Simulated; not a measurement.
Correlation energies from several functionals, in hartree. Species: Kr [Kr]; S+ [Ne] 3s2 3p3; Ca2+ [Ar]. Calculated with a radial shooting solver on a logarithmic mesh with Libxc functionals: non-relativistic Kohn-Sham, r2SCAN, spin-polarised, spherical densities, point nucleus; meta-GGA in the generalised Kohn-Sham scheme. Every spin shell is full or empty, so the densities are truly spherical. Functionals are evaluated on that one density, not self-consistently.

functional       Kr        S+      Ca2+
PW92        -3.2695   -1.1570   -1.5131
VWN5        -3.2842   -1.1630   -1.5201
PZ          -3.2677   -1.1515   -1.5103
Wigner      -1.9088  -0.69827  -0.94696
PBEsol      -2.0155  -0.63620  -0.85936
AM05        -3.0218   -1.0484   -1.3777
OP (B88)    -1.6897  -0.56365  -0.76832
TPSS        -1.7695  -0.54813  -0.74602
revTPSS     -1.7966  -0.56244  -0.76174
r2SCAN      -1.7723  -0.54397  -0.73085
B95         -2.1126  -0.63040  -0.87993
Tao-Mo      -1.6871  -0.49595  -0.68735

Timing: 3 timed runs behind this took 0.19 to 0.27 s of wall time each, on one thread (processor not recorded).
